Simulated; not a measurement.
Consider the formal exchange of groups at the Hf–F bond: `[OH][Hf]([F])([F])[F]` + `C#C` → `C#[C][Hf]([OH])([F])[F]` + H–F.

Program: an electronic-structure code. Geometries: PBE0-D4/def2-TZVP. ΔE: electronic, gas phase. CBS: MP2 limit from def2 TZ/QZ plus the TZ coupled-cluster correction, frozen cores. This one scheme is used for every species. DFT in def2-TZVPP. def2 core potentials past Kr. For Hf outer-core shells are correlated without core-valence functions, which leaves a few kJ/mol of doubt a bond. One conformer a species, not always the lowest.

```json
{"level": "r2SCANh-D4", "ΔE (kJ/mol)": "148.1"}
{"level": "ωB97X-V", "ΔE (kJ/mol)": "152.5"}
{"level": "r2SCANh", "ΔE (kJ/mol)": "149.0"}
{"level": "HF/def2-QZVPP", "ΔE (kJ/mol)": "153.3"}
```

Question: What does CCSD(T)/CBS give? (Estimate.)

Answer: the program gave: +138.8 kJ/mol. The listed levels differ from it by 9.3, 13.7, 10.2, 14.5 kJ/mol.

Question: What do rigid-rotor, harmonic-oscillator terms from PBE0-D4/def2-TZVP frequencies (298.15 K, 1 bar) make of the CCSD(T)/CBS value? (Estimate.)

Answer: the program gave: ΔZPE = -3.4 kJ/mol, ΔH = +138.5 kJ/mol, ΔS = 18 J/(mol·K), ΔG = +133.2 kJ/mol.

Largest T1 diagnostic among the species: 0.016.

The D4 term adds −4.2 kJ/mol with B3LYP and −2.5 kJ/mol with PBE0; it sums over pairs of atoms, weighted by their polarisabilities, and B3LYP, whose exchange is more repulsive, gets the larger term. From r2SCAN to r2SCAN0 (25 % exact exchange), in def2-TZVPP and without D4, ΔE moves by −3.1 kJ/mol. At CCSD(T), def2-SVP lies +19.2 kJ/mol from the extrapolated value and def2-TZVPP −3.0 kJ/mol.

B3LYP here is the variant with VWN-RPA as its local correlation; programs differ in this.

CCSD(T)/CBS has its own doubt, a few kJ/mol and more with outer-core shells, so smaller differences from it don't rank the levels.

Wall times of runs on species here (2 to 8 atoms): PBE0-D4/def2-TZVPP single point (4 runs), 0.15 to 2.8 s each on 2 to 4 threads; wB97X-V/def2-TZVPP single point (4 runs), 0.4 to 8 s each on 2 to 4 threads; CCSD(T)/def2-QZVPP single point (2 runs), 0.75 to 10 s each on 2 threads; CCSD(T)/def2-TZVPP single point (4 runs), 0.25 s to 4.4 min each on 2 to 4 threads. They ran on Arm Neoverse V2 or Intel Xeon at 2.6 GHz (where recorded). Some hosts were shared with other jobs. The program was a development build.
